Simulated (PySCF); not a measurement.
# Electric field gradients and quadrupole coupling constants

C₇H₆N₂.
Cartesian coordinates in Å at the GFN2-xTB level; atoms count from 1:
```
atom  x, y, z in Å
C1    -2.537   -0.281   -0.199
N2    -1.711   -0.894    0.513
C3    -0.437   -0.325    0.861
C4    -0.128    1.120    0.572
C5     1.004    1.210   -0.130
C6     1.504   -0.138   -0.401
C7     2.672   -0.399   -1.139
N8     3.626   -0.590   -1.746
C9     0.678   -1.046    0.156
H10   -3.462   -0.787   -0.435
H11   -2.404    0.724   -0.607
H12   -0.324   -0.502    1.943
H13   -0.736    1.929    0.934
H14    1.503    2.102   -0.463
H15    0.748   -2.116    0.119
```

Field gradients from the PBE0/pcSseg-1 density (PySCF, non-relativistic), principal values in atomic units, ordered |Vxx| ≤ |Vyy| ≤ |Vzz|:

| atom | Vxx | Vyy | Vzz |
| --- | --- | --- | --- |
| N2 | 0.4109 | 0.7700 | -1.1809 |
| N8 | 0.4599 | 0.5158 | -0.9757 |

Problem. Find the asymmetry η = (Vxx − Vyy)/Vzz and the couplings χ = eQV/h (234.96 MHz × Q in barn × V in au), with Q(14N) = 0.02044 b.

Solution. 
```
atom       environment  nucleus     η  χzz (MHz)  χxx (MHz)  χyy (MHz)
  N2    imine nitrogen      14N  0.30      -5.67       1.97       3.70
  N8  nitrile nitrogen      14N  0.06     -4.686      2.209      2.477
```

Problem. What is Vzz at N2 in SI units (1 au = 9.71736 × 10²¹ V/m²)?

Solution. -1.1809 au = -11.475 × 10²¹ V/m².

Problem. And the gradient at the other heavy atoms, for which no coupling is worked out here?

Solution. 
```tsv
atom	environment	Vzz (au)	η
C1	imine carbon	0.402	0.20
C3	sp3 carbon bound to nitrogen	0.140	0.71
C4	alkene CH carbon	0.273	0.53
C5	alkene CH carbon	0.292	0.73
C6	fully substituted alkene carbon	-0.205	0.59
C7	nitrile carbon	-0.381	0.02
C9	alkene CH carbon	0.334	0.39
```

Problem. What couplings would deuterons (Q(2H) = 0.00286 b) have in place of the hydrogens, at this geometry?

Solution. 
```json
{"atom": "H10", "bonded to": "C1", "bond length (Å)": "1.081", "Vzz (au)": "0.3221", "η": "0.03", "χzz (kHz)": "216"}
{"atom": "H11", "bonded to": "C1", "bond length (Å)": "1.093", "Vzz (au)": "0.2979", "η": "0.04", "χzz (kHz)": "200"}
{"atom": "H12", "bonded to": "C3", "bond length (Å)": "1.102", "Vzz (au)": "0.2845", "η": "0.02", "χzz (kHz)": "191"}
{"atom": "H13", "bonded to": "C4", "bond length (Å)": "1.074", "Vzz (au)": "0.3407", "η": "0.05", "χzz (kHz)": "229"}
{"atom": "H14", "bonded to": "C5", "bond length (Å)": "1.075", "Vzz (au)": "0.3349", "η": "0.05", "χzz (kHz)": "225"}
{"atom": "H15", "bonded to": "C9", "bond length (Å)": "1.073", "Vzz (au)": "0.3390", "η": "0.04", "χzz (kHz)": "228"}
```

One conformer (not necessarily the lowest) at the GFN2-xTB geometry, without solvent, vibrations or thermal averaging. GFN2-xTB bond lengths can be off by several hundredths of an ångström, more for odd bonds, and the gradients follow them. The basis is small and wasn't made for field gradients, so the couplings can be 20 % off.

The PBE0/pcSseg-1 NMR shielding run behind this (15 atoms in its input) needed 22 s of wall time on one thread (processor not recorded).
